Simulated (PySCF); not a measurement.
# Computed properties of B(H)(Me)2(HNMe2) (C4H14BN), SMILES CBC.CNC (of its parts, which are bonded in the computed structure), neutral, multiplicity 1

B(H)(Me)2(HNMe2) (C4H14BN), SMILES CBC.CNC (of its parts, which are bonded in the computed structure), neutral, multiplicity 1. The structure is a stationary point at PBE0-D3(BJ)/def2-SVP. One conformer was computed; it need not be the lowest. All values are computed for the isolated molecule unless a solvent is named; none is compared with measurement here.

**Structure.** All 54 harmonic modes at PBE0-D3(BJ)/def2-SVP (PySCF) are real, so it is a minimum.

**Vibrations.** The strongest infrared lines (harmonic, unscaled, degenerate partners summed) lie at 2383 cm⁻¹ (231 km/mol, H 92 %, B 8 %), 1060 cm⁻¹ (63 km/mol, H 81 %, C 10 %), 945 cm⁻¹ (62 km/mol, H 41 %, C 32 %, B 15 %, N 13 %). The softest mode is at 54 cm⁻¹ and the zero-point energy is 115.5 kcal/mol.

**Electronic structure.** M06-2X/def2-TZVP (PySCF) places the frontier levels at -8.48 and 1.14 eV, a gap of 9.62 eV, and gives a dipole moment of 4.76 D.

**Excitations.** TDA-PBE0/def2-SVPD (PySCF) has S1 at 6.38 eV (194 nm, f = 0.004, weak); the most intense of the 6 singlets computed lies at 7.48 eV (f = 0.05). T1 (TDA) is at 6.27 eV, 0.11 eV under S1. No vertical singlet excitation falls in the visible range (under 3.1 eV).

**NMR.** GIAO shifts at PBE0/pcSseg-1 (PySCF) (non-relativistic, atoms alike by connectivity averaged): ¹³C from 5.8 to 40.5 ppm against TMS; ¹H from 0.0 to 2.7 ppm against TMS; ¹¹B at -20.1 ppm against BF3.
